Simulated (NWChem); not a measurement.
|  | SMILES | formula | geometry optimised at |
|---|---|---|---|
| A | [NH]=[W]([OH])(=[S])[Cl] | WNH2SOCl | PBE0/def2-SVP |
| B | O[Si]I | SiHOI, singlet | PBE0/def2-SVP |
| C | ClC(Cl)(Cl)Br | CBrCl3 | PBE0/def2-SVP |
| D | [Ge]([Br])[I] | GeIBr, singlet | PBE0/def2-SVP |

**Question.** Rank by dipole moment, lowest first, as NWChem gives it at PW91/def2-SVP; def2 core potentials past Kr. Flexible species stand in one conformer each, which need not be the lowest.

**Answer.** C (0.02 D), D (1.40 D), B (2.76 D), A (3.48 D)
